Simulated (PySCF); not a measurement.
# The 40-electron isoelectronic series, non-relativistic

Calculated with PySCF 2.14 from differences of total energies of unrestricted determinants, without spin-orbit coupling. Each ion has its own even-tempered basis scaled to its charge (17s12p8d4f3g for the first); frozen: [Ar] 3d10. Ionisation energies in eV.

| ion | configuration | UHF | LDA | PBE | PBE0 | r2SCAN | MP2 (outer shells) | NIST (with spin-orbit, Breit and QED) |
| --- | --- | --- | --- | --- | --- | --- | --- | --- |
| Rn⁴⁶⁺ | [Kr] 4d4 (5D) | 2441.6 | 2443.0 | 2442.7 | 2442.9 | 2442.6 | 2441.4 | 2467 ± 4 (t) |
| Ra⁴⁸⁺ | [Kr] 4d4 (5D) | 2631.3 | 2632.8 | 2632.4 | 2632.6 | 2632.3 | 2631.1 | 2662 ± 4 (t) |
| Th⁵⁰⁺ | [Kr] 4d4 (5D) | 2827.7 | 2829.2 | 2828.8 | 2829.0 | 2828.7 | 2827.4 | 2864 ± 4 (t) |
| U⁵²⁺ | [Kr] 4d4 (5D) | 3031.0 | 3032.6 | 3032.2 | 3032.4 | 3032.0 | 3030.7 | 3073 ± 4 (t) |
| Pu⁵⁴⁺ | [Kr] 4d4 (5D) | 3241.1 | 3242.6 | 3242.3 | 3242.5 | 3242.0 | 3240.8 | 3290 ± 5 (t) |
| Cm⁵⁶⁺ | [Kr] 4d4 (5D) | 3458.2 | 3459.7 | 3459.3 | 3459.5 | 3459.1 | 3457.8 | 3515 ± 5 (t) |
| Cf⁵⁸⁺ | [Kr] 4d4 (5D) | 3681.9 | 3683.5 | 3683.1 | 3683.3 | 3682.7 | 3681.5 | 3747 ± 6 (t) |
| Fm⁶⁰⁺ | [Kr] 4d4 (5D) | 3912.2 | 3913.7 | 3913.3 | 3913.5 | 3913.0 | 3911.7 | 3986 ± 10 (t) |
| No⁶²⁺ | [Kr] 4d4 (5D) | 4149.5 | 4151.0 | 4150.6 | 4150.8 | 4150.2 | 4149.0 | 4234 ± 15 (t) |
| Rf⁶⁴⁺ | [Kr] 4d4 (5D) | 4393.8 | 4395.4 | 4395.0 | 4395.2 | 4394.5 | 4393.3 | 4489 ± 24 (t) |

Each ion has its own basis, so a series isn't perfectly smooth.

NIST values marked (s) are semi-empirical, (t) theoretical. Open shells are high-spin determinants of the terms that Hund's rules give; for the heavier ions, far from LS coupling, these are not the ground levels.

All relativistic terms are absent from the calculated values; where these lie close to NIST, scalar and spin-orbit shifts of opposite sign can cancel.
